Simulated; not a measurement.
Input (PBE0/STO-3G):

Input:
```yaml
crystal:
  periodic: [false, false, false]
  atoms:
    - {symbol: Sc, position_ang: [-0.70649923, 0.09637345, 0.16967605]}
    - {symbol: Cl, position_ang: [0.31674620, 1.28546962, -1.36681579]}
    - {symbol: Cl, position_ang: [0.55598815, -1.40451918, 1.15721597]}
basis:
  gaussian:
    orbitals: STO-3G
hamiltonian:
  xc: {name: PBE0}
total_charge: 1
```

Output:

```
Functional definition: PBE0
integrals: 0.01 GiB planned
416 factors; integrals over basis functions are off by at most 1.2e-4 eV
mean field: 0.11 GiB planned
mean field evaluation 1: about -45244.9333 eV, gradient 2.5e1 eV
mean field evaluation 2: about -45241.4879 eV, gradient 4.2e1 eV
mean field evaluation 4: about -45248.5089 eV, gradient 9.2e-2 eV
mean field evaluation 8: about -45248.4971 eV, gradient 1.7e-3 eV
mean field -45248.49706158 eV, -1662.8515964802 hartree, gradient 7.0e-6 eV, S^2 0.000000; 0 other end points of the search recorded, 0 dependent functions left out
reference -45248.49708867 eV, -1662.8515974758 hartree; 27, 27 occupied and 9, 9 virtual orbitals, 416 factors
Total energy: -45248.49708867 eV, -1662.8515974758 hartree
```

The spin state was set by rule; other spins were not relaxed.
